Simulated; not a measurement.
Isoelectronic series with 67 electrons, all held in the configuration [Xe] 4f11 6s2, which need not be the ground one along the series. Calculated with a radial shooting solver on a logarithmic mesh with Libxc functionals: scalar-relativistic Kohn-Sham, LDA (Slater exchange, Perdew-Wang correlation), spin-unpolarised, spherical densities, finite nucleus; Fermi nuclear charge, rms radius of each element as measured or else 0.836 A^(1/3) + 0.57 fm. Total energies (hartree) and mean radii <r> (bohr):

ion    E (hartree)      4f      6s
Ho     -12607.0881  0.8557   4.009
Hf5+   -15058.3161  0.6038   2.273
Pb15+  -20771.6066  0.4248   1.412
Fr20+  -24058.9030  0.3745   1.203
U25+   -27655.9737  0.3358   1.050
Bk30+  -31585.9866  0.3050  0.9306
No35+  -35874.7206  0.2796  0.8344
Bh40+  -40557.0919  0.2583  0.7544
Cn45+  -45675.7922  0.2401  0.6864
Ts50+  -51288.4079  0.2244  0.6274

Estimate the row of Ir10+.

Answer. E (hartree) -17776.1453; 4f 0.4946; 6s 1.724.

Time and hardware: 11 timed runs behind this needed 0.18 to 0.2 s of wall time each (median 0.18 s), on one thread (processor not recorded).
